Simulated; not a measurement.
Values are calculated unless marked as measured or tabulated.
Cf, configuration [Rn] 5f10 7s1 7p1 (not the ground configuration). Code: a radial shooting solver on a logarithmic mesh with Libxc functionals. Model: scalar-relativistic Kohn-Sham, PBE, spin-polarised, spherical densities, finite nucleus; open shells are filled with parallel spins first (spin-orbit coupling, left out, can overturn this in heavy ions); Fermi nuclear charge, rms radius 5.84 fm (estimated from 0.836 A^(1/3) + 0.57 fm).

Local quantities along the radius. ELF = 1/(1 + alpha^2) is the electron localisation function; alpha = (tau - tau_W)/tau_unif compares the Pauli kinetic energy density with that of the uniform gas (summed over spins). tau is taken from the large components.

```
   r/bohr * ELF (the largest magnitude, 0.999, reaches the edge; | marks zero)
 0.001648 |                                                      *
 0.002306 |                                                      *
 0.003201 |                                                      *
  0.00448 |                                                      *
 0.006268 |                                                    *
 0.008702 |                                               *
  0.01218 |                              *
  0.01704 |                  *
  0.02365 |                          *
   0.0331 |                                       *
  0.04632 |                                    *
   0.0643 |                   *
  0.08998 |                             *
   0.1259 |                                    *
   0.1748 |                 *
   0.2446 |                                 *
   0.3422 |                                  *
   0.4751 |               *
   0.6648 |                                  *
   0.9303 |                         *
    1.302 |                          *
    1.807 |                          *
    2.529 |         *
    3.539 |          *
    4.912 |                            *
    6.874 |                   *
    9.619 |     *
    13.35 *
```

On this mesh the ELF has minima near r = 0.017, 0.064, 0.17, 0.48, 1.1, 3.0 bohr, which separate the shells, and maxima near 0.039 (0.74), 0.11 (0.68), 0.29 (0.71), 0.66 (0.63), 1.5 (0.53), 4.9 (0.53).

Time and hardware: the calculation behind this took 0.49 s of wall time on one thread (processor not recorded).
